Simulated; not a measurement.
Mean bond length (Å) of eight silicon and germanium compounds: PBE-D3(BJ) beside B3LYP-D3(BJ), computed with an electronic-structure code for isolated molecules in the bases named; differences from unrounded values. The eight are the first of their class met in an unordered collection, after screening for sound electronic states; none was chosen by its value. Each level has its own optimised geometry.

| molecule | basis | B3LYP-D3(BJ) | PBE-D3(BJ) | difference |
|---|---|---|---|---|
| SiH2Cl2, SMILES Cl[SiH2]Cl | def2-TZVP | 1.761 | 1.771 | 0.010 |
| CH₃ClOSi, SMILES O=C[SiH2]Cl | def2-SVP | 1.553 | ? | ? |
| CH4ClFOSi, SMILES O([SiH](F)Cl)C | def2-SVP | 1.438 | ? | ? |
| methoxymethyl(silyl)silane (C2H10OSi2), SMILES O(C[SiH2][SiH3])C | def2-SVP | 1.434 | 1.443 | 0.009 |
| C2H7NOSi2, SMILES O[SiH2]C1=NC[SiH2]1 | def2-SVP | 1.486 | 1.496 | 0.010 |
| CH₇ClOSi₂, SMILES [SiH3]CO[SiH2]Cl | def2-SVP | 1.520 | ? | ? |
| Ge(H)2(F)(Et) (C2H7FGe), SMILES C[CH2][GeH2][F] | def2-SVP | 1.385 | 1.392 | 0.007 |
| Si(Cl)(OH)2(OMe) (CH5ClO3Si), SMILES CO[Si](O)(O)Cl | def2-SVP | 1.365 | 1.375 | 0.009 |

### Question
What belongs in the gaps? (An estimate is asked for; the answer gives what the named calculation found.)

### Answer

- CH₇ClOSi₂, SMILES [SiH3]CO[SiH2]Cl, PBE-D3(BJ): 1.530
- CH₇ClOSi₂, SMILES [SiH3]CO[SiH2]Cl, difference: 0.011
- CH₃ClOSi, SMILES O=C[SiH2]Cl, PBE-D3(BJ): 1.563
- CH₃ClOSi, SMILES O=C[SiH2]Cl, difference: 0.011
- CH4ClFOSi, SMILES O([SiH](F)Cl)C, PBE-D3(BJ): 1.447
- CH4ClFOSi, SMILES O([SiH](F)Cl)C, difference: 0.010

PBE-D3(BJ) lies below B3LYP-D3(BJ) in 0 and above it in 8 of the eight; the mean signed difference is 0.010 and the largest 0.011 Å.
